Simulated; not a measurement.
Consider the cleavage of the Ga–Si bond: `C#C[SiH2][GaH2]` + `CNC` → `C[N](C)[GaH2]` + `C#C[SiH3]`.

Gas-phase electronic energies from the program, PBE0-D4/def2-TZVP geometries. CCSD(T)/CBS is the MP2 limit (def2-TZVPP, def2-QZVPP) plus CCSD(T) − MP2 in def2-TZVPP, frozen cores. Functionals use def2-TZVPP. For Ga outer-core shells are correlated without core-valence functions, which leaves a few kJ/mol of doubt a bond. Scalar relativity is left out up to krypton.

| species | r2SCAN0 energy (Eh) |
| --- | --- |
| `C#C[SiH2][GaH2]` | -2293.39137 |
| `CNC` | -135.11641 |
| `C[N](C)[GaH2]` | -2060.53826 |
| `C#C[SiH3]` | -367.98324 |

Q: Work out ΔE.

A: ΔE = (-2060.53826) + (-367.98324) − (-2293.39137) − (-135.11641) = -0.01372 Eh = -36.0 kJ/mol. CCSD(T)/CBS gives -47.4 kJ/mol.

Largest T1 diagnostic among the species: 0.015.

Leaving LDA and LC-ωPBE aside and taking each functional with its dispersion term where it has one, the values, not all of them listed here, spread over 16.4 kJ/mol, from B2PLYP to HSE06-D4. LDA lies −13.6 kJ/mol from PBE without D4. At CCSD(T), def2-SVP lies −11.4 kJ/mol from the extrapolated value and def2-TZVPP −1.1 kJ/mol. The D4 term adds −4.1 kJ/mol with B3LYP and −2.0 kJ/mol with PBE0; it sums over pairs of atoms, weighted by their polarisabilities, and B3LYP, whose exchange is more repulsive, gets the larger term.

B3LYP here is the variant with VWN-RPA as its local correlation; programs differ in this.

Wall times of runs on species here (7 to 12 atoms): HSE06-D4/def2-TZVPP single point, 1 s on 2 threads; LC-wPBE/def2-TZVPP single point (2 runs), 3 to 4.3 s each on 2 to 4 threads; PBE0-D4/def2-TZVP relaxation (4 runs), 4.9 to 76 s each on 2 to 4 threads; PBE0-D4/def2-TZVP vibrational analysis (4 runs), 29 s to 3.6 min each on 2 to 4 threads. The processor was Arm Neoverse V1 (where recorded). Some hosts were shared, so the times are rough. The program was a development build.
